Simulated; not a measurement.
Ir2+, 75 electrons, occupied as [Xe] 4f14 5d7 (the NIST ground configuration). Method: scalar-relativistic Kohn-Sham, SCAN, spin-polarised, spherical densities, finite nucleus; open shells are filled with parallel spins first (spin-orbit coupling, left out, can overturn this in heavy ions); meta-GGA in the generalised Kohn-Sham scheme; Fermi nuclear charge, rms radius 5.4032 fm; computed with a radial shooting solver on a logarithmic mesh with Libxc functionals.

Normalised radial functions P(r) = r R(r), r in bohr:

r,4f down,5p down,5d down
0.00134,0.0000,0.0034,0.0000
0.001788,0.0000,0.0055,0.0000
0.002385,0.0000,0.0089,0.0001
0.00318,0.0000,0.0142,0.0002
0.004242,0.0000,0.0227,0.0003
0.005658,0.0000,0.0359,0.0007
0.007486,0.0000,0.0552,0.0015
0.009984,0.0001,0.0841,0.0032
0.01332,0.0003,0.1242,0.0067
0.01776,0.0009,0.1750,0.0137
0.02369,0.0025,0.2303,0.0271
0.0316,0.0068,0.2731,0.0515
0.04214,0.0177,0.2722,0.0918
0.05621,0.0436,0.1887,0.1502
0.07497,0.1008,0.0019,0.2183
0.09999,0.2147,-0.2416,0.2663
0.1334,0.4142,-0.3938,0.2409
0.1779,0.7067,-0.2717,0.0941
0.2372,1.0493,0.1438,-0.1556
0.3164,1.3232,0.5394,-0.3702
0.422,1.3936,0.4769,-0.3620
0.5629,1.2108,-0.1238,-0.0609
0.7447,0.8766,-0.8109,0.3813
0.9933,0.5095,-1.1027,0.7447
1.325,0.2339,-0.8904,0.8538
1.767,0.0809,-0.4786,0.7295
2.357,0.0202,-0.1704,0.4832
3.143,0.0032,-0.0369,0.2462
4.192,0.0003,-0.0043,0.0891
5.592,0.0000,-0.0002,0.0205

4f down: eigenvalue -80.266 eV, 0 radial nodes, <r> = 0.534 bohr, 90 % of the charge inside 0.866 bohr. 5p down: eigenvalue -72.138 eV, 3 radial nodes at r = 0.0751, 0.218, 0.536 bohr, <r> = 1.13 bohr, 90 % of the charge inside 1.65 bohr. 5d down: eigenvalue -23.027 eV, 2 radial nodes at r = 0.200, 0.586 bohr, <r> = 1.63 bohr, 90 % of the charge inside 2.52 bohr.

The calculation behind this took 0.24 s of wall time on one thread (processor not recorded).
